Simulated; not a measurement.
The rubidium ion Rb+, configuration [Kr]. Method: Dirac Kohn-Sham, B86b exchange with PBE correlation, spin-unpolarised, spherical densities, point nucleus; computed with a radial shooting solver on a logarithmic mesh with Libxc functionals.

Unscreened Slater integrals over Kohn-Sham orbitals (hartree). Large and small components are both included.

\begin{tabular}{lr}
integral & value \\ \hline
F0(4p3/2,4p3/2) & 0.52334 \\
F2(4p3/2,4p3/2) & 0.27271 \\
F0(4p3/2,4p1/2) & 0.52893 \\
G2(4p3/2,4p1/2) & 0.27535 \\
F0(4p3/2,4s1/2) & 0.56512 \\
G1(4p3/2,4s1/2) & 0.37405 \\
F0(4p3/2,3d5/2) & 0.68502 \\
F2(4p3/2,3d5/2) & 0.14116 \\
G1(4p3/2,3d5/2) & 0.045534 \\
G3(4p3/2,3d5/2) & 0.042617 \\
F0(4p1/2,4p1/2) & 0.53475 \\
F0(4p1/2,4s1/2) & 0.57239 \\
G1(4p1/2,4s1/2) & 0.38300 \\
F0(4p1/2,3d5/2) & 0.69862 \\
G3(4p1/2,3d5/2) & 0.044806 \\
F0(4s1/2,4s1/2) & 0.61987 \\
F0(4s1/2,3d5/2) & 0.79270 \\
G2(4s1/2,3d5/2) & 0.065321 \\
F0(3d5/2,3d5/2) & 1.7372 \\
F2(3d5/2,3d5/2) & 0.83959 \\
F4(3d5/2,3d5/2) & 0.52988 \\
\end{tabular}

Cost: the calculation behind this took 0.1 s on one thread (processor not recorded).
